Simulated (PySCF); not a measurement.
# Finite-field polarisability of Se²⁺ (selenium, charge +2)

[Ar] 3d10 4s2 4p2, high-spin 3P determinant. All numbers are calculated (PySCF 2.14, scalar relativity by spin-free X2C-1e, in x2c-TZVPPall with one added diffuse shell each of s, p, d type (7s6p5d1f, 57 functions)). Frozen: [Ar] 3d10. Energy changes in a uniform field (μhartree):

```json
{"axis": "x", "F (au)": "0.0046", "HF": "-102.022", "MP2": "-99.725", "CCSD": "-99.299", "CCSD(T)": "-99.217"}
{"axis": "x", "F (au)": "0.0092", "HF": "-408.096", "MP2": "-398.911", "CCSD": "-397.205", "CCSD(T)": "-396.876"}
{"axis": "y", "F (au)": "0.0046", "HF": "-101.072", "MP2": "-99.145", "CCSD": "-98.708", "CCSD(T)": "-98.632"}
{"axis": "y", "F (au)": "0.0092", "HF": "-404.343", "MP2": "-396.634", "CCSD": "-394.883", "CCSD(T)": "-394.582"}
```

By symmetry the remaining axis equals y.

Problem. Derive α along x at CCSD(T) from the two fields.

Solution. With ΔE = −αF²/2 − γF⁴/24, α = −(16 ΔE(F) − ΔE(2F))/(6F²) = 9.378 bohr³.

Problem. And the mean polarisability at each level?

Solution. The components xx, yy, zz at CCSD(T) are 9.378, 9.322, 9.322, the third axis being equal by symmetry to one of the two computed. Means: HF 9.583, MP2 9.389, CCSD 9.348, CCSD(T) 9.341 bohr³.
